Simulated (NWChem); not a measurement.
Molecule: BH2OCl2F; SMILES of its parts FB(Cl)Cl.O

```xyz
7

B      0.2230     0.0397     0.1830
F      1.1126     0.0326     1.2024
Cl    -0.6757     1.5758    -0.0458
Cl    -0.7559    -1.4971     0.0304
O      1.2441    -0.0979    -1.1475
H      1.1021    -1.0004    -1.4812
H      2.1541    -0.0462    -0.8132
```
Atoms are numbered in this order, from 1.

Computed with NWChem. Pople sets run with spherical d functions. All runs use the structure optimised with PBE0/def2-SVP. Vertical excitations in the gas phase; the lowest state need not have the same character in each row.

For level Hartree-Fock/def2-SVPD, CIS:

```
Item                                      Value
----------------------------------------  -----
lowest excitation, singlet (eV)            8.93
lowest state with f > 0.02, singlet (eV)   8.93
orbital gap (eV)                          13.08
```

Problem. What are these values for level Hartree-Fock/6-31+G*, CIS?

Solution. The lowest excitation, singlet (eV) is 8.73, the lowest state with f > 0.02, singlet (eV) comes out as 8.73 and the orbital gap (eV) is 12.69.
